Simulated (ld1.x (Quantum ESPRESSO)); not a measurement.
Po (Z = 84): one change to an RRKJ potential, before and after

ld1.x (Quantum ESPRESSO) 7.5 input, shortened:

```
&input
   title='Po', zed=84., rel=2, dft='PBE', iswitch=3,
   config='[Xe] 4f14 5d10 6s2 6p1', rel_dist='average'
 /
 &inputp
   pseudotype=2, tm=.false., rho0=0.02, lloc=0,
   nlcc=.true., rcore=1.35
 /
2
6P  2  1   1.00   0.00  1.75  1.75  0.0
6S  1  0   2.00   0.00  1.35  1.35  0.0
 &test
   configts(1)='6s2 6p1'
 /
```

Open shells are filled in proportion to 2j + 1 (rel_dist='average').

Change: core correction none.

Cutoffs: the cutoffs (Ry, on a coarse ladder) from which the occupation-weighted sum of valence levels, in a spherical-Bessel basis at the reference potential, stays within 10 and 1 mRy of its value at 400 Ry; they do not see the model core or the augmentation charge, which bear on the density cutoff. Errors are all-electron minus pseudo energies relative to the spin-unpolarised reference configuration.

Problem. What does the change do?

Solution. The potential gets neither clearly harder nor softer (120 Ry and 200 Ry → 120 Ry and 200 Ry); both files keep a bound ghost (p); of the 7 tests that both files solve, the error grows in 7 and shrinks in 0 by more than 15 % and 0.3 meV (median size 95.3 → 158.6 meV). Exchange and correlation are not linear in the density, so unscreening with the valence charge alone errs where core and valence overlap; a model core restores that term.

```csv
quantity,base,changed
"cutoff, loose",120 Ry,120 Ry
"cutoff, tight",200 Ry,200 Ry
bound ghosts,"p3/2, p1/2","p3/2, p1/2"
"error for 6s2 6p4, meV [ΔE -52.33 eV]",-116,+196
"error for 6s2 6p3, meV [ΔE -42.94 eV]",-75,+119
"error for 6s2 6p2, meV [ΔE -25.75 eV]",-26,+42
"error for 6s2 6p0, meV [ΔE 34.88 eV]",-43,+100
"error for 6s0 6p6, meV [ΔE -29.69 eV]",-142,+526
"error for 6s1 6p5, meV [ΔE -41.16 eV]",-95,+275
"error for 6s2 6p3.5, meV [ΔE -48.56 eV]",-98,+159
s: phases at 1.89 bohr within 0.05 rad from the reference energy up to (Ry; the scan ends near 5),-2.5,-2.5
p1/2: phases at 1.89 bohr within 0.05 rad from the reference energy up to (Ry; the scan ends near 5),to the end of the scan,to the end of the scan
p3/2: phases at 1.89 bohr within 0.05 rad from the reference energy up to (Ry; the scan ends near 5),to the end of the scan,to the end of the scan
```

 A true bound ghost makes a file unfit for plane-wave use even where its test errors are small: the radial tests pick states by their node count and pass the ghost by.

The phases are scanned on a grid, which can step over a narrow ghost, so a range of agreement may be shorter than given.

Of two timed runs behind this, the shorter needed 1.9 s of wall time and the longer 2 s, on one thread (processor not recorded).
